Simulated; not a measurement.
Molecule: NaF (charge 0, singlet). SMILES: [F][Na]
Structure (B3LYP-D3(BJ)/def2-TZVP minimum search):
```
Na
F 1 1.9271
```
Charge 0, spin multiplicity 1.

Wanted: vertical electron affinity (to the doublet state of charge -1; a negative value means that the extra electron is unbound and the number depends on the basis; each state is the SCF solution reached for its spin), in eV. Correlated levels leave the core frozen; radicals and triplets are spin-unrestricted; no spin-orbit term is included. No relativistic terms. Anions need diffuse functions: plain sets have none, and the def2-D sets add few, on some elements no p functions. Basis-set limits of correlation are two-point, X^-3; Hartree-Fock from the larger set.

```
level                              program  vertical electron affinity (eV)
---------------------------------  -------  -------------------------------
HF/def2-TZVPPD                     unnamed                             0.37
r2SCAN/def2-TZVPD                  unnamed                             0.48
B3LYP/def2-TZVPD                   unnamed                             0.58
CAM-B3LYP/def2-TZVPD               unnamed                             0.55
wB97X/def2-TZVPD                   unnamed                             0.35
B2PLYP/def2-TZVPD                  unnamed                             0.45
MP2/def2-SVPD                      unnamed                             0.32
MP2/def2-TZVPPD                    unnamed                             0.38
MP2/def2-QZVPPD                    unnamed                             0.42
RI-MP2/def2-TZVPPD                 unnamed                             0.38
RI-MP2/def2-QZVPPD                 unnamed                             0.42
SCS-MP2/def2-SVPD                  unnamed                             0.32
SCS-MP2/def2-TZVPPD                unnamed                             0.38
SCS-MP2/def2-QZVPPD                unnamed                             0.41
CCSD/def2-TZVPPD                   unnamed                             0.39
CCSD/def2-QZVPPD                   unnamed                             0.43
CCSD/CBS(def2-TZVPPD,def2-QZVPPD)  unnamed                             0.43
CCSD(T)/def2-SVPD                  unnamed                             0.34
CCSD(T)/def2-TZVPPD                unnamed                             0.40
CCSD(T)/def2-QZVPPD                unnamed                             0.43
```
